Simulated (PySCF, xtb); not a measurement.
One start, two levels: B4Si2, start arrangement: planar ring, atoms in the order B-B-B-B-Si-Si.

```xyz
6

B     -0.0980     1.3656    -1.2534
B     -1.5754     0.9597    -0.2057
B     -1.4775    -0.4058     1.0477
B      0.0980    -1.3656     1.2534
Si     1.5754    -0.9597     0.2057
Si     1.4775     0.4058    -1.0477
```
Charge 0, spin multiplicity 1.

With GFN2-xTB as run in xtb the first stationary point (saddle of order 2, 164i, 150i cm⁻¹; C2v, probably held by the symmetry of the start) lies 740.6 kJ/mol below the start; after following the imaginary mode down by a further 17.69 kJ/mol, the network of the start is kept, and the end is three-dimensional, 6 bonds (4 B with 2 neighbours, 2 Si with 2 neighbours); point group C2.

**Question.** What does PBE0-D3(BJ)/def2-SVP, restricted, density fitting (PySCF) give from the same start?

**Answer.** A different structure: the first stationary point (minimum) lies 666.5 kJ/mol below the start; the atoms rearrange to a network that is planar, 8 bonds (2 B with 2 neighbours, 2 B with 3 neighbours, 2 Si with 3 neighbours), SMILES B1=[Si]2B1B1B=[Si]12; point group C2v.
Distances (Å): B1–B2 1.570, B1–Si6 1.827, B2–B3 1.633, B2–Si6 2.024, B3–B4 1.570, B3–Si5 2.023, B4–Si5 1.827, Si5–Si6 2.370; angles (°): B2–B1–Si6 72.7, B1–B2–B3 160.0, B1–B2–Si6 59.5, B3–B2–Si6 100.5, B2–B3–B4 160.0, B2–B3–Si5 100.5, B4–B3–Si5 59.6, B3–B4–Si5 72.7, B3–Si5–B4 47.8, B3–Si5–Si6 79.5, B4–Si5–Si6 127.3, B1–Si6–B2 47.8, B1–Si6–Si5 127.3, B2–Si6–Si5 79.5. The multiplicity was held at 1; other spin states were not compared, and one may lie lower.
PBE0-D3(BJ): Another start of this set ends 275.2 kJ/mol lower at this level (planar, 9 bonds (2 B with 3 neighbours, 2 B with 4 neighbours, 2 Si with 2 neighbours); C2h). Bonds are judged by distance (1.2 times the sum of covalent radii, 1.32 for bridging hydrogen, 1.5 where pieces are held stiffly; atoms across a flat four-ring of two O, N, S or halogen bridges, and doubly bridged s-block atoms, are not joined).
